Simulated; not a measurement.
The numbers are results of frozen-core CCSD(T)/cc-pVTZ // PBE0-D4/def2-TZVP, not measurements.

Input:
```yaml
crystal:
  periodic: [false, false, false]
  atoms:
    - { symbol: C, position_ang: [1.533826, -0.428232, 0.205547] }
    - { symbol: C, position_ang: [0.250336, -0.185729, -0.030941] }
    - { symbol: Si, position_ang: [-1.074948, 0.937488, -0.504887] }
    - { symbol: Si, position_ang: [-1.216837, -1.318557, -0.616713] }
    - { symbol: H, position_ang: [1.943175, -1.436446, 0.185814] }
    - { symbol: H, position_ang: [2.240411, 0.364949, 0.436111] }
    - { symbol: H, position_ang: [-1.531442, 2.199957, 0.149682] }
    - { symbol: H, position_ang: [-2.123107, -0.151461, 0.21216] }
basis:
  gaussian: { orbitals: cc-pVTZ }
correlation:
  method: ccsd_t
```

Output:

```
WARN dft: RAYON_NUM_THREADS=2 ignored (pool sized by the plan → 2); use --threads N
Functional definition: HF
1067 factors; integrals over basis functions are off by at most 1.0e-3 eV
mean field evaluation 1: about -17841.3132 eV, gradient 3.6e1 eV
mean field evaluation 2: about -17841.6928 eV, gradient 3.6e1 eV
mean field evaluation 4: about -17845.8304 eV, gradient 4.0e0 eV
mean field evaluation 8: about -17845.9450 eV, gradient 5.5e-1 eV
mean field evaluation 16: about -17845.9480 eV, gradient 2.0e-6 eV
mean field -17845.94802642 eV, -655.8264935528 hartree, gradient 2.0e-6 eV, S^2 0.000000; 0 other end points of the search recorded, 0 dependent functions left out; unrestricted orbitals would lower it
12 core orbitals not correlated
reference -17845.94802642 eV, -655.8264935528 hartree; 10, 10 occupied and 162, 162 virtual orbitals, 1067 factors
second order -14.96200130 eV of doubles, -0.00000000 eV of singles
cycle   1  -15.38843532 eV  change   -4.3e-1 eV  update   1.1e-1
cycle   2  -15.91223702 eV  change   -5.2e-1 eV  update   3.8e-2
cycle   3  -16.01874109 eV  change   -1.1e-1 eV  update   2.0e-2
cycle   4  -16.00915155 eV  change    9.6e-3 eV  update   6.7e-3
cycle   5  -16.00954070 eV  change   -3.9e-4 eV  update   3.8e-3
cycle   6  -16.00939422 eV  change    1.5e-4 eV  update   1.8e-3
cycle   7  -16.00875273 eV  change    6.4e-4 eV  update   8.4e-4
cycle   8  -16.00905866 eV  change   -3.1e-4 eV  update   4.0e-4
cycle   9  -16.00905720 eV  change    1.5e-6 eV  update   1.6e-4
cycle  10  -16.00895463 eV  change    1.0e-4 eV  update   7.7e-5
cycle  11  -16.00902642 eV  change   -7.2e-5 eV  update   3.2e-5
cycle  12  -16.00902703 eV  change   -6.1e-7 eV  update   1.3e-5
perturbative correction -0.91620912 eV, -0.0336700641 hartree
Total energy: -17862.87326256 eV, -656.4484845088 hartree
```

Cost: about 60 core-seconds (a rough figure).
